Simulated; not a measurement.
`N#[C][Ge]([F])([C]#N)[C]#N` and `N#[C][Ge]([C]#N)([C]#N)[C]#N` differ in one atom or group.

PBE0-D4/def2-TZVP geometries, multiplicity 1.

Scalar relativity is left out up to krypton.

```
                                                                                  property  `N#[C][Ge]([F])([C]#N)[C]#N`
ideal-gas entropy at 298 K and 1 bar (rigid rotor, harmonic PBE0-D4/def2-TZVP) / J/(mol·K)                           395
                                                   HOMO–LUMO gap (ωB97M-V/def2-TZVPP) / eV                         12.51
                                        size of the dipole moment (ωB97M-V/def2-TZVPP) / D                          0.84
                                          size of the dipole moment (B3LYP/def2-TZVPP) / D                          0.82
                                                         LUMO energy (PBE/def2-TZVPP) / eV                         -4.08
                                                     LUMO energy (ωB97M-V/def2-TZVPP) / eV                         -1.12
```

**Question.** Give the same properties after the change, and the shifts. (An estimate is asked.)

**Answer.** The program gave:
```
                                                                                  property  `N#[C][Ge]([C]#N)([C]#N)[C]#N`  shift
ideal-gas entropy at 298 K and 1 bar (rigid rotor, harmonic PBE0-D4/def2-TZVP) / J/(mol·K)                             409     14
                                                   HOMO–LUMO gap (ωB97M-V/def2-TZVPP) / eV                           13.09   0.58
                                        size of the dipole moment (ωB97M-V/def2-TZVPP) / D                            0.00  -0.84
                                          size of the dipole moment (B3LYP/def2-TZVPP) / D                            0.00  -0.82
                                                         LUMO energy (PBE/def2-TZVPP) / eV                           -3.65   0.43
                                                     LUMO energy (ωB97M-V/def2-TZVPP) / eV                           -0.63   0.49
```

With PBE0 the HOMO falls by 0.09 eV and the LUMO rises by 0.46 eV, so the gap widens by about 0.55 eV. PBE moves the HOMO by -0.09 eV and ωB97M-V by -0.09 eV. The zero-point energy changes by 15.6 kJ/mol with +3 modes.

B3LYP here is the variant with VWN-RPA as its local correlation; programs differ in this.

Wall-clock times of runs on species here (8 to 9 atoms): PBE0-D4/def2-TZVPP single point (2 runs), 3.6 to 5.5 s each on 2 to 4 threads, plus one NVIDIA H100 GPU for one of the runs; B97M-V/def2-TZVPP single point (2 runs), 7 to 12 s each on 2 to 4 threads, plus one NVIDIA H100 GPU for one of the runs; PBE0-D4/def2-TZVP relaxation (2 runs), 12 to 52 s each on 2 to 4 threads, plus one NVIDIA H100 GPU for one of the runs; PBE0-D4/def2-TZVP vibrational analysis (2 runs), 93 s to 4.5 min each on 2 to 4 threads, plus one NVIDIA H100 GPU for one of the runs. They ran on AMD EPYC 7R13 or Arm Neoverse V1. The hosts and some GPUs were shared with other jobs. The program was a development build.
